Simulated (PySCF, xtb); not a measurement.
C₃H₇ClSi, SMILES Cl/C=C/[SiH2]C. Other conformers were not sampled.

Harmonic wavenumbers (cm⁻¹) from GFN2-xTB (xtb) at its own minimum, in rising order: 41, 106, 119, 185, 231, 311, 459, 567, 668, 700, 739, 758, 775, 784, 827, 848, 992, 1175, 1257, 1370, 1482, 1485, 1632, 2217, 2237, 3034, 3036, 3045, 3054, 3076.

Problem. What does PBE-D3(BJ)/def2-SVP run with PySCF give at its own minimum? (Estimate from the structure and the level; the computed values follow.)

Solution. 70, 121, 144, 197, 250, 322, 473, 627, 662, 702, 766, 777, 804, 857, 875, 907, 940, 1130, 1214, 1252, 1383, 1385, 1592, 2145, 2153, 2978, 3078, 3083, 3086, 3116. Paired by order, the mean absolute difference is 44 cm⁻¹ and the zero-point energies are 53.2 and 53.0 kcal/mol.
